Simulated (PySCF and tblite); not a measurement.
The numbers below are computed, except where a source is named.
2 E/Z isomers of C₄HF₄N, numbered alike:

```csv
isomer,SMILES,descriptors
A,[N:1]#[C:2]/[CH:3]=[C:4](/[F:5])[C:6]([F:7])([F:8])[F:9],3=4 E
B,[N:1]#[C:2]/[CH:3]=[C:4](\[F:5])[C:6]([F:7])([F:8])[F:9],3=4 Z
```

Each isomer is a Boltzmann average at 298.15 K over at most 4 conformers: PBE0-D3(BJ)/def2-SVP geometries, energies PBE0/def2-TZVP (IEF-PCM, chloroform) (D3(BJ) added where defined), GFN2-xTB thermal terms. Programs: PySCF with density fitting and tblite.

(1) Rank the isomers by free energy at 298.15 K.

(2) If they could interconvert freely, what would the mixture hold (chiral isomers as racemates)?

At least one structure keeps an imaginary mode at the tight-binding level.

## Answers

(1) 
| isomer | ΔG (kcal/mol) | ΔE, lowest conformer | conformers | largest weight % | rms dipole (D) |
| --- | --- | --- | --- | --- | --- |
| B | 0.0 | 0.0 | 1 | 100 | 3.32 |
| A | 1.7 | 1.7 | 1 | 100 | 3.71 |

(2) B 94 %, A 6 %. A racemate gains RT ln 2.

The calculation behind this (10 atoms in its input) took 5.5 min of wall time on one thread of Intel Xeon, with a peak memory of 1.1 GiB. The host was shared with other jobs.
